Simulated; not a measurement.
Zn V, configuration [Ar] 3d7 4p1 (not the ground configuration). Method: scalar-relativistic Kohn-Sham, PBEsol, spin-polarised, spherical densities, finite nucleus; open shells are filled with parallel spins first; Fermi nuclear charge, rms radius 3.9283 fm; computed with a radial shooting solver on a logarithmic mesh with Libxc functionals.

X-ray form factor f0, the Fourier transform of the density (f0(0) = 26):

sin(theta)/lambda (1/angstrom)  f0 (electrons)
0.05                                    25.746
0.1                                     25.029
0.15                                    23.963
0.2                                     22.680
0.25                                    21.289
0.3                                     19.863
0.4                                     17.066
0.5                                     14.506
0.6                                     12.317
0.8                                      9.207
1                                        7.459
1.25                                     6.272
1.5                                      5.472
2                                        4.073

Cost: the run behind this took 0.16 s of wall time on one thread (processor not recorded).
